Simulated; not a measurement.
CHBNO, SMILES `N#C[B-]O` (lower singlet) (charge -1, multiplicity 1). This singlet lies 0.16 eV below the relaxed triplet at the level frozen-core SC-NEVPT2@CASSCF(6e,6o)/aug-cc-pVTZ.

Cartesian coordinates (Å):
```xyz
5

N      2.0645    -0.4491    -0.0445
C      1.0133     0.0519    -0.0115
B     -0.2906     0.9603     0.0413
O     -1.4620     0.2004     0.0271
H     -1.3251    -0.7636    -0.0124
```
Charge -1, spin multiplicity 1.

The restricted HF start is unstable towards unrestricted orbitals.

Problem. Give the natural occupations of the active orbitals, the CASSCF energy and the corrected energy for frozen-core SC-NEVPT2@CASSCF(6e,6o)/aug-cc-pVTZ // B3LYP-D3(BJ)/def2-TZVPD.

Solution. 
```
Item                                             Result
-------------------  ----------------------------------
natural occupations  1.98, 1.95, 1.94, 0.06, 0.05, 0.02
CASSCF energy                              -192.6135 Ha
corrected energy                           -193.1642 Ha
```
